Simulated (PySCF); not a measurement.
Structure with atom numbers: `[CH2:1]=[N:2][SiH2:3][OH:4]`. Each H is labelled by its parent atom. Ha(C1) is cis to Si3; Hb(C1) is trans to Si3.

Geometry: PBE0-D3(BJ)/def2-SVP; GIAO shifts from PySCF 2.14.0 with density-fitted response routines, gas phase, non-relativistic, averaged over equivalent atoms.

At PBE0/def2-SVP (85 basis functions, 4.6 s wall time on 1 thread of an Arm Neoverse V1, shared host):
| atoms | δ (ppm) |
| --- | --- |
| C1 | 163.9 |
| N2 | 399.9 |
| Si3 | -26.4 |
| O4 | 34.1 |
| Ha(C1) | 8.32 |
| Hb(C1) | 8.22 |
| H(Si3) | 5.03 |
| H(O4) | 1.35 |

Referencing at the same level of theory: TMS for $^{13}$C (σ = 193.72 ppm), $^{29}$Si (σ = 407.17 ppm), $^{1}$H (σ = 31.34 ppm); NH3 for $^{15}$N (σ = 269.84 ppm); $^{17}$O (σ = 343.04 ppm) vs H2O.

What do these become at KT3/pcSseg-2?

Answers


```csv
atoms,δ at KT3/pcSseg-2,change
C1,163.4,-0.5
N2,393.0,-6.9
Si3,-22.0,+4.4
O4,39.4,+5.3
Ha(C1),8.63,+0.31
Hb(C1),8.39,+0.17
H(Si3),5.09,+0.06
H(O4),1.31,-0.04
```

References, each an isolated molecule treated in the same way: $^{13}$C (181.31 ppm) and $^{29}$Si (358.24 ppm) and $^{1}$H (31.35 ppm) vs TMS; NH3 for $^{15}$N (258.71 ppm); H2O for $^{17}$O (323.80 ppm).

The largest change is at N2 (imine nitrogen). Cost: 221 basis functions, 20 s wall time on 1 thread of an Arm Neoverse V2, shared host.

Experimental scales use liquid or dissolved standards, which lie at an offset from isolated NH3 (liquid NH3: subtract about 20 ppm) and H2O (liquid H2O: subtract about 36 ppm). Unscaled 15N shifts of sp2 nitrogen often come out too high even then, by a few to some tens of ppm.
